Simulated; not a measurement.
Task: Rn58+, configuration [Ar] 3d10 (the NIST ground configuration). Calculated with a radial shooting solver on a logarithmic mesh with Libxc functionals: non-relativistic Kohn-Sham, LDA (Slater exchange, Perdew-Wang correlation), spin-unpolarised, spherical densities, point nucleus; relativity is left out, which matters for an element this heavy. Some entries of the table are withheld. Estimate them.

| orbital | occ. | eigenvalue (hartree) | <1/r> (bohr^-1) | r(max) (bohr) |
|---|---|---|---|---|
| 1s | 2 | -3330.563 | 85.41 | 0.01168 |
| 2s | 2 | -669.5121 | 20.24 | 0.06326 |
| 2p | 6 | -651.1227 | 20.28 | 0.04896 |
| 3s | 2 | (1) | (2) | 0.1697 |
| 3p | 6 | (3) | 8.087 | 0.1589 |
| 3d | 10 | -224.8023 | (4) | 0.1237 |

Result: 
(1) 3s eigenvalue (hartree): -248.7895
(2) 3s <1/r> (bohr^-1): 8.128
(3) 3p eigenvalue (hartree): -240.2933
(4) 3d <1/r> (bohr^-1): 8.005

Cost: the run behind this needed 0.05 s of wall time on one thread (processor not recorded).
